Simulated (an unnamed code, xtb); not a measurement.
## Ranking isomers of C5H8ClNO

8 gas-phase structures of C5H8ClNO, from a drawn sample of its isomers (lower ones may exist). Each was relaxed with GFN2-xTB; where two conformers were screened, the lower at r2SCAN-D4/def2-SVP is listed:

A. `CCNC(=O)/C=C\Cl`, a singlet
B. `C/C(Cl)=C(/C)C(N)=O`, a singlet
C. `C=C(Cl)NC(=O)CC`, a singlet
D. `NC(=O)CC/C=C\Cl`, a singlet
E. `NC(=O)CC/C=C/Cl`, a singlet
F. `CC(=O)N/C=C\CCl`, a singlet
G. `C=C(Cl)C(=O)N(C)C`, a singlet
H. `C=C(CCCl)NC=O`, a singlet

Estimate their order in r2SCAN-D4/def2-SVP energy at these geometries, lowest first.

Calculated order at r2SCAN-D4/def2-SVP: B (0.000), F (0.177), D (0.246), C (0.298), E (0.299), A (0.442), H (0.483), G (0.853) eV. Less than 1 kcal/mol parts C and E; A and H, so the order within those pairs means little.

Energies above the lowest of each column, in eV; the last columns are at PBE0-D3(BJ)/def2-SVP geometries and were run for some of them only (a dash: not run or not comparable):

```
structure  GFN2-xTB  HF/STO-3G  r2SCAN-D4/def2-SVP  PBE0-D3(BJ)/def2-SVP  CCSD(T)/def2-SVP + ΔMP2/def2-TZVPP
        B     0.000      0.176               0.000                 0.000                               0.000
        F     0.035      0.000               0.177                 0.151                               0.174
        D     0.358      0.365               0.246                 0.208                               0.118
        C     0.022      0.125               0.298                 0.288                               0.304
        E     0.349      0.414               0.299                 0.261                               0.153
        A     0.284      0.453               0.442                     –                                   –
        H     0.344      0.407               0.483                     –                                   –
        G     0.240      0.663               0.853                     –                                   –
```

CCSD(T)/def2-SVP + ΔMP2/def2-TZVPP puts B lowest of those it was run on; HF/STO-3G picks F. CCSD(T)/def2-SVP + ΔMP2/def2-TZVPP orders those it was run on as B (0.000), D (0.118), E (0.153), F (0.174), C (0.304) eV. Less than 1 kcal/mol parts D and E; E and F, so the order within those pairs means little. Some further structures that were screened fall inside this span and aren't listed. Flexible structures stand in one conformer each, not always the lowest. Frequencies (GFN2-xTB) were run for B, C, D, E, F alone. ΔMP2 is the change of the MP2 energy from the smaller to the larger basis.

Over these structures GFN2-xTB departs from r2SCAN-D4/def2-SVP by 0.152 eV on average once a common shift is removed. The r2SCAN-D4/def2-SVP energy: about 2.3 s on a shared host (unnamed code).

Hardware for the timed runs behind this: 4 threads of Arm Neoverse V1. The machines were shared, and the unnamed code was a development build.
